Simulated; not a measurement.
Consider the redistribution: `[F][Sc]([O][SiH3])[O][SiH3]` + `C[O][SnH]([Cl])[Cl]` → `[SiH3][O][Sc]([Cl])[O][SiH3]` + `C[O][SnH]([F])[Cl]`.

Isolated molecules relaxed with PBE0-D4/def2-TZVP; ΔE leaves out vibrations. CCSD(T)/CBS is the MP2 limit (def2-TZVPP, def2-QZVPP) plus CCSD(T) − MP2 in def2-TZVPP, frozen cores. Functionals use def2-TZVPP. B3LYP here is the variant with VWN-RPA as its local correlation; programs differ in this. def2 core potentials past Kr. For Sc, Sn outer-core shells are correlated without core-valence functions, which leaves a few kJ/mol of doubt a bond. Scalar relativity is left out up to krypton. Each species was taken in one conformer, which may not be the lowest.

```json
{"level": "B97M-V", "ΔE (kJ/mol)": "34.9", "difference from CCSD(T)/CBS": "-1.2"}
{"level": "r2SCANh-D4", "ΔE (kJ/mol)": "38.4", "difference from CCSD(T)/CBS": "2.3"}
{"level": "PBE-QIDH", "ΔE (kJ/mol)": "39.8", "difference from CCSD(T)/CBS": "3.7"}
{"level": "PBE", "ΔE (kJ/mol)": "41.9", "difference from CCSD(T)/CBS": "5.8"}
{"level": "revPBE", "ΔE (kJ/mol)": "40.6", "difference from CCSD(T)/CBS": "4.5"}
{"level": "r2SCAN", "ΔE (kJ/mol)": "38.2", "difference from CCSD(T)/CBS": "2.1"}
{"level": "PBE0", "ΔE (kJ/mol)": "40.7", "difference from CCSD(T)/CBS": "4.6"}
{"level": "B3LYP", "ΔE (kJ/mol)": "38.1", "difference from CCSD(T)/CBS": "2.0"}
{"level": "r2SCANh", "ΔE (kJ/mol)": "38.3", "difference from CCSD(T)/CBS": "2.2"}
{"level": "BHLYP", "ΔE (kJ/mol)": "36.3", "difference from CCSD(T)/CBS": "0.2"}
{"level": "HF/def2-SVP", "ΔE (kJ/mol)": "40.2", "difference from CCSD(T)/CBS": "4.1"}
{"level": "CCSD/def2-SVP", "ΔE (kJ/mol)": "44.3", "difference from CCSD(T)/CBS": "8.2"}
{"level": "CCSD(T)/def2-SVP", "ΔE (kJ/mol)": "44.0", "difference from CCSD(T)/CBS": "7.9"}
{"level": "SCS-MP2/def2-TZVPP", "ΔE (kJ/mol)": "38.2", "difference from CCSD(T)/CBS": "2.1"}
{"level": "CCSD/def2-TZVPP", "ΔE (kJ/mol)": "37.2", "difference from CCSD(T)/CBS": "1.1"}
{"level": "HF/def2-QZVPP", "ΔE (kJ/mol)": "28.2", "difference from CCSD(T)/CBS": "-7.9"}
{"level": "CCSD(T)/CBS", "ΔE (kJ/mol)": "36.1", "difference from CCSD(T)/CBS": "0"}
```

Largest T1 diagnostic among the species: 0.015.

At CCSD(T), def2-SVP lies +7.9 kJ/mol from the extrapolated value and def2-TZVPP +1.0 kJ/mol. Leaving LDA and LC-ωPBE aside and taking each functional with its dispersion term where it has one, the values, not all of them listed here, spread over 8.2 kJ/mol, from B97M-V to PBE-D4. LDA lies +3.9 kJ/mol from PBE without D4.

CCSD(T)/CBS has its own doubt, a few kJ/mol and more with outer-core shells, so smaller differences from it don't rank the levels.

Wall-clock times of runs on species here (9 to 12 atoms): PBE-D4/def2-TZVPP single point (4 runs), 2.4 to 20 s each on 2 to 4 threads, plus one NVIDIA H100 GPU for one of the runs; r2SCANh-D4/def2-TZVPP single point (4 runs), 4.4 to 30 s each on 2 to 4 threads, plus one NVIDIA H100 GPU for one of the runs; MP2/def2-QZVPP single point (4 runs), 4.7 to 24 s each on 2 to 4 threads, plus one NVIDIA H100 GPU for 2 of the runs; PBE0-D4/def2-TZVP vibrational analysis (4 runs), 92 s to 4.3 min each on 2 to 4 threads, plus one NVIDIA H100 GPU for 2 of the runs. The processor was Arm Neoverse V1 (where recorded). Some hosts and some GPUs were shared, and the program was a development build.
